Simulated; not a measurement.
Computed order of ionisation of seaborgium. At each step one electron was removed from each of the four highest sub-shells of the ion before, moves of one valence electron (up to charge 6) and the configuration listed by NIST were tried, and the lowest configuration was kept. All-electron calculation, Dirac Kohn-Sham, relativistic LDA (MacDonald-Vosko exchange, VWN5 correlation), spin-unpolarised, spherical densities, finite nucleus; Fermi nuclear charge, rms radius of each element as measured or else 0.836 A^(1/3) + 0.57 fm. Program: a radial shooting solver on a logarithmic mesh with Libxc functionals. Sub-shells are occupied by j as written (lower j first in brackets).

| species | lowest configuration found | NIST configuration | margin to the next tried (eV) | IE (eV) | NIST IE (eV) | kind |
|---|---|---|---|---|---|---|
| Sg28+ | [Xe] 4f14 5d10 | same | 172.34 | 885.14 | 885 | theory |
| Sg29+ | [Xe] 4f14 5d(3/2: 4, 5/2: 5) | same | 26.652 | 922.41 | 921 | theory |
| Sg30+ | [Xe] 4f14 5d(3/2: 4, 5/2: 4) | same | 27.135 | 960.04 | 958 | theory |
| Sg31+ | [Xe] 4f14 5d(3/2: 4, 5/2: 3) | same | 27.623 | 998.04 | 998 | theory |
| Sg32+ | [Xe] 4f14 5d(3/2: 4, 5/2: 2) | same | 28.115 | 1036.4 | 1036 | theory |
| Sg33+ | [Xe] 4f14 5d(3/2: 4, 5/2: 1) | same | 28.613 | 1075.1 | 1073 | theory |
| Sg34+ | [Xe] 4f14 5d(3/2: 4, 5/2: 0) | same | 29.116 | 1143.8 | 1143 | theory |
| Sg35+ | [Xe] 4f14 5d(3/2: 3, 5/2: 0) | same | 144.43 | 1184.2 | 1181 | theory |
| Sg36+ | [Xe] 4f14 5d(3/2: 2, 5/2: 0) | same | 144.93 | 1224.9 | 1223 | theory |
| Sg37+ | [Xe] 4f14 5d(3/2: 1, 5/2: 0) | same | 145.41 | 1266.0 | 1263 | theory |
| Sg38+ | [Xe] 4f14 | - | 145.87 | 1453.7 | - |  |
| Sg39+ | [Kr] 4d10 4f14 5s2 5p(1/2: 2, 3/2: 3) | - | 180.50 | 1496.2 | - |  |

Reference values: NIST Atomic Spectra Database (exp. = measured, semi-emp. = semi-empirical, theory = theoretical value adopted there). Spin polarisation and multiplet splitting are left out, so open shells lie too high by an amount that depends on their filling.

Beside tabulated values, note that spin-unpolarised runs miss the spin-polarisation part of the exchange energy of open shells.

Cost: 13 timed runs behind this took 0.17 to 0.2 s of wall time each (median 0.19 s), on one thread (processor not recorded).
